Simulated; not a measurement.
# Nudged elastic band run: AlBFH5O

input.yaml

```yaml
crystal:
  periodic: [false, false, false]
  atoms:
    - { symbol: B, position_ang: [0.137662, -0.412247, 0.159912] }
    - { symbol: F, position_ang: [-0.673436, 0.459366, 0.839301] }
    - { symbol: H, position_ang: [1.202073, -0.021571, -0.255052] }
    - { symbol: H, position_ang: [-0.52895, -0.8735, -0.933677] }
    - { symbol: O, position_ang: [0.284021, -1.735717, 0.980152] }
    - { symbol: Al, position_ang: [-0.799622, -2.51886, -0.366188] }
    - { symbol: H, position_ang: [0.017168, -3.502993, -1.312261] }
    - { symbol: H, position_ang: [-2.304813, -2.643431, 0.145918] }
    - { symbol: H, position_ang: [-0.165403, -1.587748, 1.839994] }
basis:
  gaussian: { orbitals: "6-31G*" }
hamiltonian:
  xc: pbe
neb:
  order_check: false
  images: 5
  f_tol: 0.03
  max_iterations: 60
  final_atoms:
    - { symbol: B, position_ang: [0.55990157, -0.07576431, -0.56115389] }
    - { symbol: F, position_ang: [-0.90494374, -2.49284074, 2.05248208] }
    - { symbol: H, position_ang: [1.19748933, 0.80085666, -0.04205383] }
    - { symbol: H, position_ang: [0.37638291, -0.20357271, -1.73855355] }
    - { symbol: O, position_ang: [-0.02087535, -1.02972594, 0.24688029] }
    - { symbol: Al, position_ang: [-1.19714431, -2.73772486, 0.38396839] }
    - { symbol: H, position_ang: [-0.3158058, -3.87585791, -0.31875157] }
    - { symbol: H, position_ang: [-2.63055786, -2.26380229, -0.15150765] }
    - { symbol: H, position_ang: [0.10425326, -0.9582689, 1.22678873] }
  initial_path:
    images:
      - { positions_ang: [[0.137662, -0.412247, 0.159912], [-0.673436, 0.459366, 0.839301], [1.202073, -0.021571, -0.255052], [-0.52895, -0.8735, -0.933677], [0.284021, -1.735717, 0.980152], [-0.799622, -2.51886, -0.366188], [0.017168, -3.502993, -1.312261], [-2.304813, -2.643431, 0.145918], [-0.165403, -1.587748, 1.839994]] }
      - { positions_ang: [[0.09902537, -0.27527729, 0.12481366], [-0.45944039, 0.28862156, 1.13385859], [1.15824914, -0.01339184, -0.33916465], [-0.68236245, -0.57197455, -0.81318639], [0.20785273, -1.70355393, 0.83504677], [-0.78384737, -2.67154376, -0.34662949], [0.00665339, -3.78126483, -1.04146917], [-2.26921897, -2.69170791, -0.19011936], [-0.10821145, -1.41660845, 1.73494904]] }
      - { positions_ang: [[0.06038873, -0.13830759, 0.08971532], [-0.24544479, 0.11787712, 1.42841617], [1.11442529, -0.00521269, -0.4232773], [-0.8357749, -0.2704491, -0.69269578], [0.13168447, -1.67139085, 0.68994154], [-0.76807274, -2.82422751, -0.32707097], [-0.00386122, -4.05953666, -0.77067734], [-2.23362493, -2.73998481, -0.52615671], [-0.0510199, -1.2454689, 1.62990408]] }
      - { positions_ang: [[0.0217521, -0.00133788, 0.05461698], [-0.03144918, -0.05286733, 1.72297376], [1.07060143, 0.00296647, -0.50738995], [-0.98918735, 0.03107636, -0.57220517], [0.0555162, -1.63922778, 0.5448363], [-0.75229811, -2.97691127, -0.30751246], [-0.01437584, -4.33780849, -0.4998855], [-2.1980309, -2.78826172, -0.86219407], [0.00617165, -1.07432935, 1.52485912]] }
      - { positions_ang: [[0.20113525, -0.02614669, -0.15063998], [-0.32261403, -0.8661918, 1.83280986], [1.1128974, 0.26892986, -0.35227791], [-0.53399726, -0.04714, -0.96098796], [0.03005235, -1.4360605, 0.44551763], [-0.90058018, -2.89718247, -0.07701885], [-0.11485249, -4.18382497, -0.43950753], [-2.34220655, -2.61344191, -0.6252986], [0.03886552, -1.03564254, 1.42550232]] }
      - { positions_ang: [[0.38051841, -0.0509555, -0.35589693], [-0.61377889, -1.67951627, 1.94264597], [1.15519336, 0.53489326, -0.19716587], [-0.07880718, -0.12535636, -1.34977076], [0.0045885, -1.23289322, 0.34619896], [-1.04886225, -2.81745366, 0.15347477], [-0.21532915, -4.02984144, -0.37912955], [-2.4863822, -2.4386221, -0.38840313], [0.07155939, -0.99695572, 1.32614553]] }
      - { positions_ang: [[0.55990157, -0.07576431, -0.56115389], [-0.90494374, -2.49284074, 2.05248208], [1.19748933, 0.80085666, -0.04205383], [0.37638291, -0.20357271, -1.73855355], [-0.02087535, -1.02972594, 0.24688029], [-1.19714431, -2.73772486, 0.38396839], [-0.3158058, -3.87585791, -0.31875157], [-2.63055786, -2.26380229, -0.15150765], [0.10425326, -0.9582689, 1.22678873]] }
```

Launched with:

```bash
$ dft run input.yaml --threads 1 --pin off --max-ram 2048MiB --backend cpu --events-out ev --progress --plain --runs-dir out
```

Output, in part (warnings, iteration lines):

```
NEB end point (image 0): max|allowed force component| = 2.192e-2 eV/Å (the criterion of neb.relax_end_points is 1.000e-2)
NEB end point (image 6): max|allowed force component| = 9.034e-3 eV/Å (the criterion of neb.relax_end_points is 1.000e-2)
NEB iter   1: max|band force component| = 8.538e1 eV/Å  barrier→ = 21.4788 eV  barrier← = 21.5375 eV  Δτ_max = 0.1914 Å  (174 SCF iters)
NEB iter   2: max|band force component| = 2.620e1 eV/Å  barrier→ = 8.6415 eV  barrier← = 8.7002 eV  Δτ_max = 0.1956 Å  (163 SCF iters)
NEB iter   3: max|band force component| = 1.462e1 eV/Å  barrier→ = 4.5630 eV  barrier← = 4.6217 eV  Δτ_max = 0.1956 Å  (147 SCF iters)
NEB iter   4: max|band force component| = 5.977e0 eV/Å  barrier→ = 2.4762 eV  barrier← = 2.5349 eV  Δτ_max = 0.1972 Å  (153 SCF iters)
NEB iter   5: max|band force component| = 2.313e0 eV/Å  barrier→ = 1.9063 eV  barrier← = 1.9650 eV  Δτ_max = 0.1929 Å  (141 SCF iters)
NEB iter   6: max|band force component| = 8.536e-1 eV/Å  barrier→ = 1.8075 eV  barrier← = 1.8662 eV  Δτ_max = 0.2000 Å  (142 SCF iters)
NEB iter   7: max|band force component| = 9.253e-1 eV/Å  barrier→ = 1.7323 eV  barrier← = 1.7910 eV  Δτ_max = 0.1008 Å  (141 SCF iters)
NEB iter   8: max|band force component| = 8.825e-1 eV/Å  barrier→ = 1.6998 eV  barrier← = 1.7585 eV  Δτ_max = 0.1006 Å  (134 SCF iters)
NEB iter   9: max|band force component| = 6.077e-1 eV/Å  barrier→ = 1.6669 eV  barrier← = 1.7256 eV  Δτ_max = 0.0998 Å  (133 SCF iters)
NEB iter  10: max|band force component| = 5.442e-1 eV/Å  barrier→ = 1.6082 eV  barrier← = 1.6669 eV  Δτ_max = 0.0994 Å  (136 SCF iters)
NEB iter  11: max|band force component| = 5.226e-1 eV/Å  barrier→ = 1.5352 eV  barrier← = 1.5939 eV  Δτ_max = 0.0501 Å  (135 SCF iters)
NEB iter  12: max|band force component| = 7.080e-1 eV/Å  barrier→ = 1.4976 eV  barrier← = 1.5563 eV  Δτ_max = 0.0250 Å  (136 SCF iters)
NEB iter  13: max|band force component| = 2.645e-1 eV/Å  barrier→ = 1.4787 eV  barrier← = 1.5374 eV  CI = image 3  Δτ_max = 0.0500 Å  (135 SCF iters)
NEB iter  14: max|band force component| = 6.114e-1 eV/Å  barrier→ = 1.5110 eV  barrier← = 1.5698 eV  CI = image 3  Δτ_max = 0.0251 Å  (135 SCF iters)
NEB iter  15: max|band force component| = 5.745e-1 eV/Å  barrier→ = 1.5208 eV  barrier← = 1.5795 eV  CI = image 3  Δτ_max = 0.0500 Å  (137 SCF iters)
NEB iter  16: max|band force component| = 5.338e-1 eV/Å  barrier→ = 1.5269 eV  barrier← = 1.5856 eV  CI = image 3  Δτ_max = 0.1008 Å  (136 SCF iters)
NEB iter  17: max|band force component| = 4.384e-1 eV/Å  barrier→ = 1.5118 eV  barrier← = 1.5705 eV  CI = image 3  Δτ_max = 0.0991 Å  (135 SCF iters)
NEB iter  18: max|band force component| = 3.263e-1 eV/Å  barrier→ = 1.5104 eV  barrier← = 1.5692 eV  CI = image 3  Δτ_max = 0.1005 Å  (135 SCF iters)
NEB iter  19: max|band force component| = 3.589e-1 eV/Å  barrier→ = 1.5122 eV  barrier← = 1.5709 eV  CI = image 3  Δτ_max = 0.0506 Å  (133 SCF iters)
NEB iter  20: max|band force component| = 2.572e-1 eV/Å  barrier→ = 1.5123 eV  barrier← = 1.5710 eV  CI = image 3  Δτ_max = 0.0506 Å  (136 SCF iters)
NEB iter  21: max|band force component| = 2.429e-1 eV/Å  barrier→ = 1.5121 eV  barrier← = 1.5708 eV  CI = image 3  Δτ_max = 0.1019 Å  (133 SCF iters)
NEB iter  22: max|band force component| = 2.796e-1 eV/Å  barrier→ = 1.5118 eV  barrier← = 1.5706 eV  CI = image 3  Δτ_max = 0.1014 Å  (136 SCF iters)
NEB iter  23: max|band force component| = 1.583e-1 eV/Å  barrier→ = 1.5059 eV  barrier← = 1.5646 eV  CI = image 3  Δτ_max = 0.1001 Å  (134 SCF iters)
NEB iter  24: max|band force component| = 8.629e-2 eV/Å  barrier→ = 1.5017 eV  barrier← = 1.5604 eV  CI = image 3  Δτ_max = 0.1003 Å  (136 SCF iters)
NEB iter  25: max|band force component| = 1.535e-1 eV/Å  barrier→ = 1.4994 eV  barrier← = 1.5581 eV  CI = image 3  Δτ_max = 0.0503 Å  (135 SCF iters)
NEB iter  26: max|band force component| = 1.777e-1 eV/Å  barrier→ = 1.4948 eV  barrier← = 1.5535 eV  CI = image 3  Δτ_max = 0.0251 Å  (132 SCF iters)
NEB iter  27: max|band force component| = 2.381e-1 eV/Å  barrier→ = 1.4918 eV  barrier← = 1.5505 eV  CI = image 3  Δτ_max = 0.0125 Å  (135 SCF iters)
NEB iter  28: max|band force component| = 1.200e-1 eV/Å  barrier→ = 1.4903 eV  barrier← = 1.5490 eV  CI = image 3  Δτ_max = 0.0250 Å  (138 SCF iters)
NEB iter  29: max|band force component| = 1.374e-1 eV/Å  barrier→ = 1.4903 eV  barrier← = 1.5490 eV  CI = image 3  Δτ_max = 0.0502 Å  (135 SCF iters)
NEB iter  30: max|band force component| = 9.356e-2 eV/Å  barrier→ = 1.4861 eV  barrier← = 1.5448 eV  CI = image 3  Δτ_max = 0.0503 Å  (132 SCF iters)
NEB iter  31: max|band force component| = 1.082e-1 eV/Å  barrier→ = 1.4841 eV  barrier← = 1.5428 eV  CI = image 3  Δτ_max = 0.0250 Å  (133 SCF iters)
NEB iter  32: max|band force component| = 9.781e-2 eV/Å  barrier→ = 1.4830 eV  barrier← = 1.5418 eV  CI = image 3  Δτ_max = 0.0252 Å  (130 SCF iters)
NEB iter  33: max|band force component| = 7.787e-2 eV/Å  barrier→ = 1.4821 eV  barrier← = 1.5408 eV  CI = image 3  Δτ_max = 0.0502 Å  (134 SCF iters)
NEB iter  34: max|band force component| = 8.597e-2 eV/Å  barrier→ = 1.4816 eV  barrier← = 1.5403 eV  CI = image 3  Δτ_max = 0.0502 Å  (132 SCF iters)
NEB iter  35: max|band force component| = 9.071e-2 eV/Å  barrier→ = 1.4809 eV  barrier← = 1.5396 eV  CI = image 3  Δτ_max = 0.0249 Å  (132 SCF iters)
NEB iter  36: max|band force component| = 2.067e-1 eV/Å  barrier→ = 1.4801 eV  barrier← = 1.5389 eV  CI = image 3  Δτ_max = 0.0125 Å  (135 SCF iters)
NEB iter  37: max|band force component| = 1.089e-1 eV/Å  barrier→ = 1.4798 eV  barrier← = 1.5385 eV  CI = image 3  Δτ_max = 0.0250 Å  (136 SCF iters)
NEB iter  38: max|band force component| = 2.260e-1 eV/Å  barrier→ = 1.4805 eV  barrier← = 1.5392 eV  CI = image 3  Δτ_max = 0.0125 Å  (135 SCF iters)
NEB iter  39: max|band force component| = 2.727e-1 eV/Å  barrier→ = 1.4807 eV  barrier← = 1.5395 eV  CI = image 3  Δτ_max = 0.0250 Å  (138 SCF iters)
NEB iter  40: max|band force component| = 3.217e-1 eV/Å  barrier→ = 1.4794 eV  barrier← = 1.5381 eV  CI = image 3  Δτ_max = 0.0500 Å  (137 SCF iters)
NEB iter  41: max|band force component| = 2.241e-1 eV/Å  barrier→ = 1.4756 eV  barrier← = 1.5343 eV  CI = image 3  Δτ_max = 0.1001 Å  (130 SCF iters)
NEB iter  42: max|band force component| = 4.198e-1 eV/Å  barrier→ = 1.4701 eV  barrier← = 1.5288 eV  CI = image 3  Δτ_max = 0.0498 Å  (135 SCF iters)
NEB iter  43: max|band force component| = 3.517e-1 eV/Å  barrier→ = 1.4623 eV  barrier← = 1.5210 eV  CI = image 3  Δτ_max = 0.1016 Å  (135 SCF iters)
NEB iter  44: max|band force component| = 5.707e-1 eV/Å  barrier→ = 1.4530 eV  barrier← = 1.5118 eV  CI = image 3  Δτ_max = 0.1005 Å  (136 SCF iters)
NEB iter  45: max|band force component| = 5.608e-1 eV/Å  barrier→ = 1.4377 eV  barrier← = 1.4965 eV  CI = image 3  Δτ_max = 0.1011 Å  (134 SCF iters)
NEB iter  46: max|band force component| = 2.678e-1 eV/Å  barrier→ = 1.4302 eV  barrier← = 1.4889 eV  CI = image 3  Δτ_max = 0.2000 Å  (137 SCF iters)
NEB iter  47: max|band force component| = 1.158e0 eV/Å  barrier→ = 1.4264 eV  barrier← = 1.4851 eV  CI = image 3  Δτ_max = 0.0999 Å  (142 SCF iters)
NEB iter  48: max|band force component| = 2.637e-1 eV/Å  barrier→ = 1.4077 eV  barrier← = 1.4664 eV  CI = image 3  Δτ_max = 0.1991 Å  (135 SCF iters)
NEB iter  49: max|band force component| = 1.610e0 eV/Å  barrier→ = 1.4305 eV  barrier← = 1.4892 eV  CI = image 3  Δτ_max = 0.1001 Å  (135 SCF iters)
NEB iter  50: max|band force component| = 6.723e-1 eV/Å  barrier→ = 1.3936 eV  barrier← = 1.4524 eV  CI = image 3  Δτ_max = 0.1997 Å  (135 SCF iters)
NEB iter  51: max|band force component| = 5.296e-1 eV/Å  barrier→ = 1.3847 eV  barrier← = 1.4435 eV  CI = image 3  Δτ_max = 0.1686 Å  (146 SCF iters)
NEB iter  52: max|band force component| = 1.280e0 eV/Å  barrier→ = 1.3829 eV  barrier← = 1.4416 eV  CI = image 3  Δτ_max = 0.0841 Å  (142 SCF iters)
NEB iter  53: max|band force component| = 3.085e-1 eV/Å  barrier→ = 1.3753 eV  barrier← = 1.4340 eV  CI = image 3  Δτ_max = 0.1333 Å  (134 SCF iters)
NEB iter  54: max|band force component| = 1.870e-1 eV/Å  barrier→ = 1.3731 eV  barrier← = 1.4318 eV  CI = image 3  Δτ_max = 0.1232 Å  (136 SCF iters)
NEB iter  55: max|band force component| = 3.409e-1 eV/Å  barrier→ = 1.3713 eV  barrier← = 1.4301 eV  CI = image 3  Δτ_max = 0.0614 Å  (135 SCF iters)
NEB iter  56: max|band force component| = 2.633e-1 eV/Å  barrier→ = 1.3694 eV  barrier← = 1.4281 eV  CI = image 3  Δτ_max = 0.0616 Å  (134 SCF iters)
NEB iter  57: max|band force component| = 7.586e-1 eV/Å  barrier→ = 1.3784 eV  barrier← = 1.4371 eV  CI = image 3  Δτ_max = 0.0306 Å  (135 SCF iters)
NEB iter  58: max|band force component| = 3.182e-1 eV/Å  barrier→ = 1.3711 eV  barrier← = 1.4299 eV  CI = image 3  Δτ_max = 0.0615 Å  (136 SCF iters)
NEB iter  59: max|band force component| = 1.336e-1 eV/Å  barrier→ = 1.3698 eV  barrier← = 1.4285 eV  CI = image 3  Δτ_max = 0.1227 Å  (133 SCF iters)
NEB iter  60: max|band force component| = 5.652e-1 eV/Å  barrier→ = 1.3708 eV  barrier← = 1.4295 eV  CI = image 3  Δτ_max = 0.0615 Å  (141 SCF iters)
Error: NEB band did not converge after 60 iterations: max|band force component| = 5.65e-1 eV/Å (threshold 3.0e-2); raise `neb.max_iterations` in a new run, which can start from the last band evaluated (`neb.initial_path`, with `crystal.atoms` and `neb.final_atoms` set to its first and last images), …
```

The run ended unconverged. The band didn't meet its force threshold, so its energies are provisional: the largest band force was still 0.57 eV/Å, and over the last iterations the top stayed at 1.37 eV. Neighbouring images lie up to 3.4 Å apart, so the band is torn or far too coarse. The orbitals stay closed-shell, which can raise the energy where a bond breaks towards radicals; this wasn't checked here.

Final band (atoms are numbered from 1 in the order of the input):

| image | path coordinate (Å) | energy (eV) | B1–F2 (Å) | F2–Al6 (Å) |
| --- | --- | --- | --- | --- |
| 0 | 0.00 | 0.00 | 1.37 | 3.22 |
| 1 | 3.40 | 0.69 | 1.57 | 1.85 |
| 2 | 6.79 | 0.19 | 1.37 | 2.89 |
| 3 | 10.19 | 1.37 | 2.41 | 4.01 |
| 4 | 12.65 | 0.82 | 3.03 | 2.09 |
| 5 | 15.11 | 0.10 | 4.36 | 1.69 |
| 6 | 17.58 | -0.06 | 3.85 | 1.71 |

Run time: 4.6 min on 1 thread of AMD EPYC 9R45 96-Core Processor (Zen 5) (shared host), peak memory 0.14 GiB.
